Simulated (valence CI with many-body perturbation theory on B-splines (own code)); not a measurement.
## Level structure of Rf II

Computed by configuration interaction combined with many-body perturbation theory (CI+MBPT): three valence electrons over a frozen Dirac-Fock core [Rn] 5f14, a basis of 9 s, 9 p, 10 d, 8 f, 5 g, 3 h, 1 i functions for each j, with the one-electron correlation potential Σ1 (screened to all orders), the two-electron term Σ2, the three-electron term Σ3, Breit, model QED; selected single and double excitations, second order for the rest, scaled by the run's own slope (own B-spline code, finite nucleus).

For open d shells near neutrality this method errs by about 400 cm⁻¹ on average, and by 1,000 to 3,000 in the worst levels.

Levels 1 to 45 of 69, with energies above the lowest level, 6d 7s2 2D_3/2. "Leading %" is the weight of the configuration and term that name the level; weights of strongly mixed levels are sums over their largest components and can fall short. In the jj column 3d3/2^4 stands for four electrons in 3d with j = 3/2.

```tsv
No.	Configuration	Term	J	E (cm⁻¹)	Leading %	g	Second component	Leading jj
1	6d 7s2	2D	3/2	0.0	90	0.799	5 % 6d2 7s 2D	6d3/2 7s^2 (90 %)
2	6d 7s2	2D	5/2	6619	85	1.199	9 % 6d2 7s 2D	6d5/2 7s^2 (85 %)
3	6d2 7s	4F	3/2	13747	92	0.427	5 % 6d2 7s 2D	6d3/2^2 7s (84 %)
4	6d2 7s	4F	5/2	15748	87	1.034	5 % 6d2 7s 2F	6d3/2^2 7s (58 %)
5	7s2 7p	2P°	1/2	19284	81	0.653	9 % 6d 7s 7p 2P°	7s^2 7p1/2 (81 %)
6	6d2 7s	4F	7/2	19307	96	1.234		6d3/2 6d5/2 7s (91 %)
7	6d2 7s	4P	1/2	22386	85	2.538	8 % 6d2 7s 2S	6d3/2^2 7s (70 %)
8	6d2 7s	4F	9/2	22903	90	1.314	8 % 6d2 7s 2G	6d5/2^2 7s (52 %)
9	6d2 7s	4P	5/2	24639	40	1.291	27 % 6d2 7s 2D	6d3/2 6d5/2 7s (66 %)
10	6d2 7s	4P	3/2	25230	89	1.647	7 % 6d2 7s 2D	6d3/2 6d5/2 7s (95 %)
11	6d2 7s	2F	5/2	27496	63	1.087	30 % 6d2 7s 4P	6d3/2 6d5/2 7s (84 %)
12	6d2 7s	2D	3/2	27853	46	1.011	24 % 6d2 7s 2P	6d3/2 6d5/2 7s (65 %)
13	6d 7s 7p	4F°	3/2	28797	76	0.509	15 % 6d 7s 7p 2D°	6d3/2 7s 7p1/2 (95 %)
14	6d2 7s	2G	7/2	29951	66	0.963	27 % 6d2 7s 2F	6d3/2 6d5/2 7s (93 %)
15	6d2 7s	2P	1/2	30188	69	0.825	20 % 6d3 2P	6d3/2 6d5/2 7s (67 %)
16	6d 7s 7p	4F°	5/2	31926	55	1.065	20 % 6d 7s 7p 2D°	6d3/2 7s 7p1/2 (81 %)
17	6d2 7s	2G	9/2	32008	84	1.131	9 % 6d2 7s 4F	6d3/2 6d5/2 7s (48 %)
18	6d2 7s	2D	5/2	33314	52	1.275	28 % 6d2 7s 4P	6d5/2^2 7s (86 %)
19	7s2 7p	2P°	3/2	33482	40	1.305	22 % 6d 7s 7p 4D°	6d3/2 7s 7p1/2 (46 %)
20	6d2 7s	2F	7/2	34849	61	1.073	24 % 6d2 7s 2G	6d5/2^2 7s (81 %)
21	6d2 7s	2P	3/2	35216	46	1.180	27 % 6d2 7s 2D	6d5/2^2 7s (72 %)
22	6d 7s 7p	4D°	1/2	36809	78	0.207	7 % 7s2 7p 2P°	6d3/2 7s 7p1/2 (71 %)
23	6d 7s 7p	4P°	5/2	39135	32	1.350	31 % 6d 7s 7p 4D°	6d5/2 7s 7p1/2 (91 %)
24	6d3	4F	3/2	39223	83	0.470	10 % 6d3 2D	6d3/2^3 (60 %)
25	7s2 7p	2P°	3/2	39703	43	1.284	40 % 6d 7s 7p 4D°	7s^2 7p3/2 (43 %)
26	6d 7s 7p	4F°	7/2	40626	64	1.268	21 % 6d 7s 7p 4D°	6d5/2 7s 7p1/2 (79 %)
27	6d3	4F	5/2	42401	93	1.038		6d3/2^2 6d5/2 (87 %)
28	6d 7s 7p	2F°	5/2	43154	23	1.021	19 % 6d 7s 7p 4F°	6d5/2 7s 7p1/2 (49 %)
29	6d 7s 7p	2D°	3/2	43319	51	0.903	18 % 6d 7s 7p 2P°	6d5/2 7s 7p1/2 (52 %)
30	6d2 7s	2S	1/2	43941	73	1.988	7 % 6d2 7s 4P	6d5/2^2 7s (72 %)
31	6d3	4F	7/2	45302	86	1.200	9 % 6d3 2G	6d3/2 6d5/2^2 (50 %)
32	6d 7s 7p	4D°	5/2	46808	38	1.186	12 % 6d 7s 7p 2D°	6d3/2 7s 7p3/2 (78 %)
33	6d3	4F	9/2	47075	53	1.203	28 % 6d3 2G	6d3/2^2 6d5/2 (65 %)
34	6d 7s 7p	4P°	3/2	48499	41	1.363	28 % 6d 7s 7p 4D°	6d3/2 7s 7p3/2 (76 %)
35	6d 7s 7p	4D°	7/2	48901	48	1.313	27 % 6d 7s 7p 4F°	6d3/2 7s 7p3/2 (66 %)
36	6d 7s 7p	4P°	1/2	49038	87	2.433	7 % 6d 7s 7p 4D°	6d3/2 7s 7p3/2 (94 %)
37	6d3	4P	3/2	49051	59	1.458	12 % 6d3 2D	6d3/2^2 6d5/2 (58 %)
38	6d3	4P	1/2	49508	87	2.471	4 % 6d3 2P	6d3/2^2 6d5/2 (68 %)
39	6d 7s 7p	2D°	3/2	50589	33	0.988	24 % 6d2 7p 2D°	6d3/2 7s 7p3/2 (50 %)
40	6d2 7p	4G°	5/2	51172	46	0.830	23 % 6d 7s 7p 2F°	6d3/2^2 7p1/2 (37 %)
41	6d3	2H	9/2	51465	59	1.065	34 % 6d3 4F	6d3/2 6d5/2^2 (58 %)
42	6d3	2G	7/2	51741	77	0.937	12 % 6d3 4F	6d3/2 6d5/2^2 (61 %)
43	6d3	4P	5/2	52255	83	1.536	10 % 6d3 2D	6d3/2 6d5/2^2 (54 %)
44	6d 7s 7p	4F°	9/2	52748	98	1.334		6d5/2 7s 7p3/2 (98 %)
45	6d3	2D	3/2	54336	52	1.060	29 % 6d3 4P	6d3/2 6d5/2^2 (85 %)
```

Names give the largest LS component (configuration and term), which can be under half, so a name can repeat, a term be missing and a line seem to break the LS rules; names also repeat where a configuration has a term twice.

The ionisation energy to 7s2 1S_0 of the next ion comes out as 14.527 eV (NIST: 14.35 ± 0.04 eV (theoretical), further off than twice its uncertainty). All 69 levels together are meant to be complete up to 64117 cm⁻¹.

Timing: the calculation behind this took 3.7 min (wall time) on one thread of Intel Xeon at 2.3 GHz. The host was shared with other jobs, which can slow a run.
